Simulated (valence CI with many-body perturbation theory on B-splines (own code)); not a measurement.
**Md⁸⁶⁺: what the settings do**

Computed by valence CI with perturbative core correlation (CI+MBPT): five valence electrons over a frozen Dirac-Fock core [Ne], a basis of 6 s, 6 p, 5 d, 3 f, 1 g functions for each j, with the one-electron correlation potential Σ1 (screened to all orders), the two-electron term Σ2, the three-electron term Σ3, Breit, model QED; selected single and double excitations, second order for the rest, scaled by the run's own slope (own B-spline code, finite nucleus).

The last digits are not significant, and no measured levels were compared; by estimate large intervals hold to a few tenths of a per cent, small ones and those within an open d or f shell to about a per cent. Among the levels kept, up to 850 cm⁻¹ of a level comes from second order outside the variational space, and about a tenth of that is noise between levels of different J, which matters for small intervals.

The reference run has the lowest level (3s^2 3p1/2^2 3p3/2) J=3/2 and an ionisation energy of 12685.4 eV. Its largest variational space holds 10000 state functions.

Levels are named by their leading jj configuration (3d3/2^4 stands for four electrons in 3d with j = 3/2), which in mixed levels can hold well under half, so a name can repeat and another be missing. Letters in brackets count levels of one name in rising energy.

Changed runs:
A. scale of Σ1 1 → 0
B. Davidson tolerance 2e-05 → 0.001
C. cutoff of virtual states (hartree) 20402 → 55200; logarithmic knot step 0.27 → 0.4
D. start configuration 3s2 3p3 → 3s2 3p4 (bad on purpose)

Excitation energies of the reference run in cm⁻¹, and shifts in cm⁻¹:

| Level | Reference | A | B | C |
| --- | --- | --- | --- | --- |
| (3s^2 3p1/2^2 3d3/2) J=3/2 | 2780860 | +2950 | 0 | +44 |
| (3s^2 3p1/2^2 3d5/2) J=5/2 | 5694790 | +191 | 0 | +45 |
| (3s^2 3p1/2 3p3/2^2) J=3/2 | 13407800 | -3982 | 0 | +121 |
| (3s^2 3p1/2 3p3/2^2) J=5/2 | 13532600 | -3974 | 0 | +122 |
| (3s^2 3p1/2 3p3/2^2) J=1/2 | 13724700 | -3984 | 0 | +122 |
| (3s 3p1/2^2 3p3/2^2) J=5/2 | 15792500 | -808 | 0 | +133 |
| (3s^2 3p1/2 3p3/2 3d3/2) J=3/2 [a] | 16037700 | -941 | 0 | +151 |
| (3s 3p1/2^2 3p3/2^2) J=1/2 | 16132500 | -907 | 0 | +146 |
| (3s^2 3p1/2 3p3/2 3d3/2) J=5/2 [a] | 16134800 | -1025 | 0 | +165 |
| (3s^2 3p1/2 3p3/2 3d3/2) J=1/2 [a] | 16199600 | -985 | 0 | +158 |
| (3s^2 3p1/2 3p3/2 3d3/2) J=3/2 [b] | 16220700 | -971 | 0 | +158 |
| (3s^2 3p1/2 3p3/2 3d3/2) J=7/2 | 16268600 | -1035 | 0 | +166 |
| Ionisation energy (eV) | 12685.4 | -1.0 | 0 | +0.0037 |

No effect on these energies: B.

Run D: It gave no result: the electrons of core and valence do not add up to the charge. The program said: "core and valence hold 16 electrons, the ion has 15".

Timing: 4 of the runs behind this took 16 to 18 s of wall time each, on one thread of Arm Neoverse V1. The hosts were shared with other jobs, which can slow a run.
